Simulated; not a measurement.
C2H10MoO2Si2⁺, that is MoO2(CH2SiH3)2 with one electron fewer. Total charge 1; doublet. Geometry PBE-D4/def2-SVP; atoms count from 1.

Cartesian coordinates in Å:
```
Mo -0.091 0.219 -0.051
O -0.802 1.126 1.180
O -0.218 1.143 -1.455
C -1.326 -1.495 -0.342
Si -3.109 -1.078 -0.860
H -0.757 -2.048 -1.127
H -1.258 -1.998 0.652
H -3.786 -0.307 0.231
H -3.097 -0.383 -2.187
H -3.769 -2.445 -1.007
C 1.987 0.090 0.420
Si 2.775 1.766 0.858
H 1.974 -0.629 1.275
H 2.406 -0.373 -0.504
H 2.688 2.690 -0.318
H 2.149 2.305 2.108
H 4.234 1.416 1.127
```

In the def2 sets Mo takes a core potential; there is no spin–orbit coupling.

Question: Estimate the Mulliken populations from the PBE0/def2-TZVP orbitals of the program.

Answer: 
| atom | charge (e) | spin (α − β) | d electrons |
| --- | --- | --- | --- |
| Mo1 | 1.21 | -0.05 | 3.87 |
| O2 | -0.40 | 0.17 | – |
| O3 | -0.40 | 0.17 | – |
| C4 | -0.45 | 0.25 | – |
| Si5 | 0.14 | 0.00 | – |
| H6 | 0.21 | 0.00 | – |
| H7 | 0.21 | 0.00 | – |
| H8 | 0.05 | 0.01 | – |
| H9 | 0.05 | 0.01 | – |
| H10 | 0.07 | 0.08 | – |
| C11 | -0.45 | 0.26 | – |
| Si12 | 0.14 | 0.00 | – |
| H13 | 0.21 | 0.00 | – |
| H14 | 0.22 | 0.00 | – |
| H15 | 0.06 | 0.01 | – |
| H16 | 0.05 | 0.01 | – |
| H17 | 0.07 | 0.09 | – |
Mulliken values depend strongly on the basis.

Question: Where does the spin sit?

Answer: Summed by element: Mo -0.05, O 0.34, C 0.52, Si 0.00, H 0.20, of 1 unpaired in all. Largest on single atoms: C11 0.26, C4 0.25, O2 0.17.

Question: And the Mayer bond orders between heavy atoms (over 0.3)?

Answer: Mo1–O2 2.07 (1.69 Å); Mo1–O3 2.07 (1.69 Å); Mo1–C4 0.86 (2.13 Å); Mo1–C11 0.85 (2.13 Å); C4–Si5 0.94 (1.90 Å); C11–Si12 0.94 (1.90 Å).
